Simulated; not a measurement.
## Energy profile

The step: CH₆Si ([CH3][SiH3]) + H₂O + HF → CH₅FSi ([CH3][SiH2][F]) + H₂O + H₂; bonds formed: Si1–F7, H2–H8, H6–O9; bonds broken: Si1–H2, H6–F7, H8–O9 (atoms numbered as in the saddle structure below).

```
13
angstrom
Si -0.5186 -0.7084 0.1733
H 0.8020 -0.2761 1.0752
H -0.4605 -1.9974 -0.5663
H -0.9421 -1.2371 1.5323
C -1.8807 0.5383 -0.1181
H 1.7301 0.4599 -0.8257
F 0.4874 0.0150 -1.2071
H 1.6475 0.1411 0.6669
O 2.4382 0.6366 -0.0765
H -2.8376 0.0978 0.1740
H -1.7209 1.4103 0.5237
H -1.9307 0.8796 -1.1518
H 3.1858 0.0405 -0.1999
```

Electronic energies by CCSD(T) at an estimated basis limit (MP2 extrapolated from triple and quadruple zeta, plus CCSD(T) − MP2 in triple zeta), on PBE0-D4/def2-TZVP structures; CH9FOSi, closed shell; no counterpoise correction. Basis: def2-TZVPP and def2-QZVPP; cores frozen in the correlated methods. Extrapolation: Hartree–Fock as exp(−7.88 √X), correlation as X^−2.97.

(1) Give the profile in eV, counted from the separated reactants. (To be estimated.)

T1 diagnostic: at most 0.012.

## Answers

(1) The calculation gives:
```
                                                                                                                                        point      eV
    separated: CH6Si (linked as [CH3][SiH3]; Si1, H2, H3, H4, C5, H10, H11, H12; singlet) + HF (H6, F7; singlet) + H2O (H8, O9, H13; singlet)   0.000
                                                                                                                              start structure  -0.508
                                                                                                                                       saddle   1.049
                                                                                                                                end structure  -1.414
separated: CH5FSi (linked as [CH3][SiH2][F]; Si1, H3, H4, C5, F7, H10, H11, H12; singlet) + H2 (H2, H8; singlet) + H2O (H6, O9, H13; singlet)  -1.206
```

For scale, one of the runs: CCSD(T)/def2-TZVPP, 261 basis functions, launched by `dft run in.yaml --threads 8 --pin off --events-out ev --progress --plain --max-ram 19148MiB`. Time: 120 s of wall clock on 8 CPU threads of an Arm Neoverse V1; the host was shared. Peak host memory: 6.4 GiB.
